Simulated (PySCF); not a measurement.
## Ionisation energy of Rn⁷⁷⁺ by level of theory

Rn⁷⁷⁺ [He] 2s2 2p5 (2P) → Rn⁷⁸⁺ [He] 2s2 2p4 (3P), as a difference of total energies. All numbers are calculated (PySCF 2.14, scalar relativity by spin-free X2C-1e, in an even-tempered Gaussian basis (18 s from 60 bohr⁻², ratio 2.2; 13 p from 78 bohr⁻², ratio 2.2; 5 d from 300 bohr⁻², ratio 2.4; 5 f from 450 bohr⁻², ratio 2.4; 4 g from 680 bohr⁻², ratio 2.4)). Correlated levels: nothing frozen; virtual orbitals above 40 to 60 times the deepest correlated orbital energy dropped. The calculations carry no spin-orbit coupling.

| method | ionisation energy (eV) |
| --- | --- |
| UHF | 23022.1 |
| LDA | 23013.6 |
| PBE | 23020.4 |
| PBE0 | 23021.3 |
| r2SCAN | 23027.8 |
| TPSSh | 23021.3 |
| M06 | 23026.1 |
| MP2 (all electrons) | 23024.1 |
| SCS-MP2 (all electrons) | 23024.0 |

Spin-orbit coupling is strong in these open shells (close to jj coupling). The scalar numbers leave it out and a first-order estimate fails, so it can dominate the gap to the real levels.

For this ion Breit and QED terms and the two-electron picture change, all absent here, outweigh the differences among the correlated methods.

For comparison: 22160 ± 120 eV (theoretical estimate listed by NIST; NIST Atomic Spectra Database, ionization energies).
